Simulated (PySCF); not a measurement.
C3H8OSi2, SMILES [Si@H]1(C=C[SiH2]1)OC. Atoms are numbered in the order given.

```xyz
14

C      2.9663    -0.4385     0.2652
O      1.7482     0.2689     0.2361
Si     0.2268    -0.3903     0.4199
C     -0.7057    -0.9457    -1.1292
C     -1.8226    -0.1709    -1.1358
Si    -1.6271     1.0372     0.3178
H      3.7854     0.2687     0.4714
H      3.1739    -0.9292    -0.7037
H      2.9769    -1.2166     1.0523
H      0.3255    -1.4627     1.4630
H     -0.5151    -1.7243    -1.8805
H     -2.6271    -0.2843    -1.8752
H     -2.7134     1.0121     1.3451
H     -1.4153     2.4579    -0.0907
```

Geometry: B3LYP-D3(BJ)/def2-SVP. The structure was generated by enumeration; whether it is a known compound was not checked. Other conformers were not sampled.

Two levels are set side by side: PBE/pcSseg-1 (PySCF) and B3LYP/pcSseg-1 (PySCF). GIAO shifts against H2O (¹⁷O), TMS (²⁹Si), TMS (¹H), TMS (¹³C) at the same level; non-relativistic, no solvent, atoms listed together averaged. Differences are taken from unrounded values.

| quantity | B3LYP | PBE | PBE minus B3LYP |
|---|---|---|---|
| δ(¹³C) of C1 (ppm) | 59.7 | 61.0 | 1.3 |
| δ(¹⁷O) of O2 (ppm) | 32.7 | 41.9 | 9.3 |
| δ(²⁹Si) of Si3 (ppm) | 4.4 | 5.1 | 0.7 |
| δ(¹³C) of C4 (ppm) | 182.0 | 180.5 | -1.5 |
| δ(¹³C) of C5 (ppm) | 171.8 | 169.1 | -2.7 |
| δ(²⁹Si) of Si6 (ppm) | -36.8 | -39.4 | -2.5 |
| δ(¹H) of H10 (ppm) | 5.67 | 6.03 | 0.36 |
| δ(¹H) of H11 (ppm) | 7.89 | 8.00 | 0.11 |
| δ(¹H) of H12 (ppm) | 7.88 | 7.97 | 0.09 |
| δ(¹H) of H13, H14 (ppm) | 4.91 | 5.17 | 0.26 |

Rough cost on one machine, each run with all the roots and properties that it gave: B3LYP against PBE within a factor of 2.
